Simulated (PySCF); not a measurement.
Here is a job for PySCF.
```python
from pyscf import gto, scf, dft, solvent

mol = gto.Mole()
mol.atom = '''
    Se    0.35745715    0.60512081    0.70550420
    Br   -0.41199936   -1.43140313   -0.02164820
    Si    0.13877985    1.70160874   -1.30820287
    H     0.57268371    3.04241751   -0.94476184
    H    -1.26360828    1.62029108   -1.70073083
    H     1.01444104    1.03977109   -2.26912326
'''
mol.basis = '6-31g'
mol.verbose = 4
mol.build()

mf = dft.RKS(mol)
mf.xc = 'm062x'
mf = mf.PCM()
mf.with_solvent.method = 'C-PCM'
mf.with_solvent.eps = 78.3553
mf.kernel()
mf.analyze()
```

Question: Predict the nuclear repulsion energy from M062X/6-31G, C-PCM(water) (PySCF).

Answer: 507.2082 Eh

Question: What number of basis functions does M062X/6-31G, C-PCM(water) give?

Answer: 73

Question: Estimate the HOMO energy that M062X/6-31G, C-PCM(water) returns for this input.

Answer: -8.06 eV

Question: What dipole moment does M062X/6-31G, C-PCM(water) give?

Answer: 3.82 D

Question: What is the computed total energy (M062X/6-31G, C-PCM(water))?

Answer: -5266.227750 Ha

Question: Predict the HOMO-LUMO gap from M062X/6-31G, C-PCM(water).

Answer: 6.44 eV
